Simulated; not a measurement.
Reactions of C₅H₈O₂ (`C=CC(=O)OCC`).

Computed with an electronic-structure code on PBE0-D4/def2-TZVP structures; ΔE is electronic, products minus reactants. CBS: MP2 limit from def2 TZ/QZ plus the TZ coupled-cluster correction, frozen cores. This one scheme is used for every species. Functionals use def2-TZVPP. For Ge outer-core shells are correlated without core-valence functions, which leaves a few kJ/mol of doubt a bond. Scalar relativity is left out up to krypton. One conformer a species, not always the lowest.

```csv
reaction,r2SCAN-D4 (eV),CCSD(T)/CBS(def2) (eV)
`C=CC(=O)OCC` + NH₃ → `C=CC(N)=O` + `CCO`,0.15,0.18
`C=CC(=O)OCC` + `CCCCO` → `C=COCCCC` + `CCOC=O`,0.34,0.41
`C=CC(=O)OCC` + `BNCO` → `BNCOC=C` + `CCOC=O`,0.47,0.54
`C=CC(=O)OCC` + `C#C` → `C#CCOC(=O)C=C` + CH₄,-0.15,-0.07
`C=CC(=O)OCC` + `[NH2][AlH][OH]` → `C[O][AlH][NH2]` + `C=CC(=O)OC`,0.73,0.78
`C=CC(=O)OCC` + `Cl[SiH2][NH][GeH3]` → `CC[N]([GeH3])[SiH2]Cl` + `C=CC(=O)O`,0.06,0.00
`C=CC(=O)OCC` + `C=C1N[SiH2]1` → `C=C1[SiH2]N1C` + `C=CC(=O)OC`,0.27,0.29
`C=CC(=O)OCC` + HCl → `C=CC(=O)Cl` + `CCO`,0.56,0.61
`C=CC(=O)OCC` + CH₃OH → `CCOC` + `C=CC(=O)O`,-0.05,-0.02
```

Largest T1 diagnostic: 0.015, for `C=CC(=O)Cl`.

Wall-clock times of runs on species here: PBE0-D4/def2-TZVP vibrational analysis (18 runs), 1.5 s to 5.2 min each. They ran on 2 to 4 threads of various AMD EPYC and Arm Neoverse processors (where recorded), plus one NVIDIA H100 GPU for one of the runs. Some shared hosts and GPUs; development build.
